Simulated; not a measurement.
Values are calculated unless marked as measured or tabulated.
Problem. All-electron atom: the mendelevium ion Md62+ in [Kr] 4d3 (the NIST ground configuration). Level of theory: Dirac Kohn-Sham, PBE, spin-unpolarised, spherical densities, finite nucleus; open shells fill j = l - 1/2 first; Fermi nuclear charge, rms radius 5.89 fm (estimated from 0.836 A^(1/3) + 0.57 fm) (a radial shooting solver on a logarithmic mesh with Libxc functionals). Some entries of the table are withheld. Estimate them.

orbital,occ.,eigenvalue (eV),r(max) (bohr)
1s1/2,2,-149444.0,0.006779
2s1/2,2,-31908.84,(1)
2p1/2,2,-31041.57,0.02890
2p3/2,4,-24875.90,0.03907
3s1/2,2,-10877.24,(2)
3p1/2,2,-10483.19,0.1085
3p3/2,4,-8985.633,0.1280
3d3/2,4,(3),(4)
3d5/2,6,(5),(6)
4s1/2,2,-5109.081,0.2513
4p1/2,2,-4930.060,0.2452
4p3/2,4,-4426.411,0.2759
4d3/2,3,(7),0.2586
4d5/2,0,(8),0.2665

Solution. 
(1) 2s1/2 r(max) (bohr): 0.04182
(2) 3s1/2 r(max) (bohr): 0.1182
(3) 3d3/2 eigenvalue (eV): -8385.362
(4) 3d3/2 r(max) (bohr): 0.09750
(5) 3d5/2 eigenvalue (eV): -8096.738
(6) 3d5/2 r(max) (bohr): 0.1025
(7) 4d3/2 eigenvalue (eV): -4158.807
(8) 4d5/2 eigenvalue (eV): -4060.450

Time and hardware: the calculation behind this took 0.08 s of wall time on one thread (processor not recorded).
